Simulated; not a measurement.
Be+, 3 electrons, occupied as [He] 3s1 (not the ground configuration).

Calculated with a radial shooting solver on a logarithmic mesh with Libxc functionals: Dirac Kohn-Sham, LDA (Slater exchange, Perdew-Wang correlation), spin-unpolarised, spherical densities, finite nucleus; Fermi nuclear charge, rms radius 2.519 fm.

Energy parts (eV):
part                    energy
total                 -373.311
kinetic                370.502
electron-nucleus      -821.980
Hartree                137.351
exchange-correlation   -59.184

Orbitals (lengths in bohr, moments of r in powers of bohr; <r^-3> diverges for s and p1/2; r(max) is where P^2 peaks; r(90%) holds 90 % of the orbital's charge):
| orbital | occ. | eigenvalue (eV) | <r^-3> | r(max) | r(90%) | <1/r> |
|---|---|---|---|---|---|---|
| 1s1/2 | 2 | -124.4393 | - | 0.2679 | 0.760 | 3.646 |
| 2s1/2 | 0 | -16.2914 | - | 1.752 | 3.41 | 0.6765 |
| 2p1/2 | 0 | -12.7220 | - | 1.606 | 3.58 | 0.6066 |
| 2p3/2 | 0 | -12.7196 | 0.6983 | 1.607 | 3.58 | 0.6064 |
| 3s1/2 | 1 | -5.8240 | - | 5.279 | 8.01 | 0.2589 |
| 3d3/2 | 0 | -4.2145 | 0.01576 | 4.972 | 8.26 | 0.2060 |
| 3d5/2 | 0 | -4.2144 | 0.01576 | 4.973 | 8.26 | 0.2060 |
| 4f5/2 | 0 | -1.7559 | 0.003053 | 7.681 | 12.9 | 0.1271 |
| 4f7/2 | 0 | -1.7559 | 0.003053 | 7.681 | 12.9 | 0.1271 |

The highest occupied level is 3s1/2 at -5.824 eV. The configuration is held as typed, so some empty levels lie below it. The electron density at the nucleus is 34.27 e/bohr^3. The density falls to 0.001 e/bohr^3 at r = 1.96 bohr. Summed over all electrons, <r^2> = 35.50 bohr^2, which gives a Langevin (diamagnetic) susceptibility term of -28.1 x 10^-6 cm^3/mol.

Run on one thread of a shared host, so times are rough (Arm Neoverse N1): 0.06 s of CPU time, 0.06 s wall, 13 iterations on 2259 mesh points.
